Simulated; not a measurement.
Total energies of InMe2(NH2) (C2H8InN) from the program at PBE-D4/def2-TZVP, gas phase (1 Eh = 27.2114 eV = 2625.5 kJ/mol). The reference geometry is relaxed at r2SCAN-D4/def2-SVP.

```
                 state   geometry  energy (Eh)
      charge 0 singlet  reference   -325.78915
      charge 1 doublet  reference   -325.47906
free In atom (doublet)          –   -190.11735
 free C atom (triplet)          –    -37.79597
 free H atom (doublet)          –     -0.49962
 free N atom (quartet)          –    -54.53214
```

In the def2 sets In takes a core potential; there is no spin–orbit coupling.

(1) Work out the vertical ionisation energy to the doublet.

(2) What is the binding energy per atom against free atoms?

(1) E(charge 1 doublet) − E(charge 0 singlet) = -325.47906 − (-325.78915) = 0.31009 Eh = 8.44 eV. For comparison, −ε of the highest occupied level is 5.20 eV at this level, 3.24 eV less.

(2) Atoms: 1 × (-190.11735) + 2 × (-37.79597) + 8 × (-0.49962) + 1 × (-54.53214) = -324.23839 Eh. Binding: -324.23839 − (-325.78915) = 1.55076 Eh = 42.20 eV, or 3.52 eV for each of 12 atoms (no zero-point energy, no counterpoise term).

At PBE-D4/def2-TZVP the gap within one spin of the charge 1 doublet nearly closes, so an electron or hole may be smeared out by delocalisation error.

Run times: of two timed runs behind this (PBE-D4/def2-TZVP single point; inputs of 12 atoms), the shorter took 1.7 s of wall time and the longer 3.1 s, on 4 threads of Arm Neoverse V2. Launch command: `dft run in.yaml --threads 4 --pin off --events-out ev --progress --plain --max-ram 3916MiB`. The hosts were shared, and the program was a development build.
